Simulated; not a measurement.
Series: sandwiches with metal-metal bonds or inorganic rings. Gas-phase values, no solvent. Each species was relaxed from one start; no search for lower structures was made at this level. Multiplicities of some members were assumed. In the def2 sets, heavy atoms carry core potentials.

These are B3LYP-D3(BJ)/def2-SVPD // PBE-D3(BJ)/def2-SVP run with values and carry that method's errors. All candidates: neutral, multiplicity 1. B3LYP has the VWN-RPA correlation part, as in Gaussian. A negative electron affinity means the anion is unbound at this level; its size then depends on the basis set.

| Item | Result |
|---|---|
| HOMO–LUMO gap | 6.12 eV |
| vertical electron affinity (Delta-SCF) | -1.04 eV |
| LUMO | -0.28 eV |

Problem. Identify which member has these values.
A) dilithium stannole Li2[C4H4Sn]
B) diberyllocene Be2Cp2
C) Cd2Cp2
D) Zn2Cp2

Solution. D, Zn2Cp2. The others give diberyllocene Be2Cp2: 5.56 eV, -1.03 eV, 0.35 eV; Cd2Cp2: 4.50 eV, 0.12 eV, -1.61 eV; dilithium stannole Li2[C4H4Sn]: 3.77 eV, 0.06 eV, -0.90 eV
